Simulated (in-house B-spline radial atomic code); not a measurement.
Configurations of neutral protactinium, with energies counted from [Rn] (5f5/2)2 (6d3/2)1 7s2. Method: Dirac-Hartree-Fock, average of each configuration as written, Fermi nucleus of rms radius 5.69952 fm. Calculated with a radial B-spline atomic code at the basis-set limit. Energies include first-order Breit, QED and recoil terms.

Occupations are held fixed; configurations that lie above the ionisation limit could autoionise.

| configuration | E - E(ref) (eV) | highest orbital | its <r> (bohr) |
| --- | --- | --- | --- |
| [Rn] (5f7/2)2 (6d5/2)1 7s2 | 1.5765 | 6d5/2 | 3.313 |
| [Rn] (5f5/2)1 (5f7/2)1 7s2 10s1 | 5.0829 | 10s1/2 | 33 |
| [Rn] (5f7/2)1 (6d5/2)1 7s2 (9d3/2)1 | 5.9255 | 9d3/2 | 38.32 |

Task: Order these further configurations by energy, lowest first.
A. [Xe] 4f14 (5d3/2)4 (5d5/2)5 (5f5/2)3 6s2 6p6 (6d3/2)1 7s2
B. [Rn] (5f7/2)2 (6d3/2)1 7s1 (7d5/2)1
C. [Rn] (5f7/2)2 (6d3/2)1 7s2
D. [Rn] (5f5/2)2 (5f7/2)1 (6d5/2)1 7s1

Result: C (1.6145 eV), D (5.4873 eV), B (5.498 eV), A (90.075 eV).

Time and hardware: 8 timed runs behind this needed 2.3 to 10 s of wall time each (median 2.6 s), on one thread (processor not recorded).
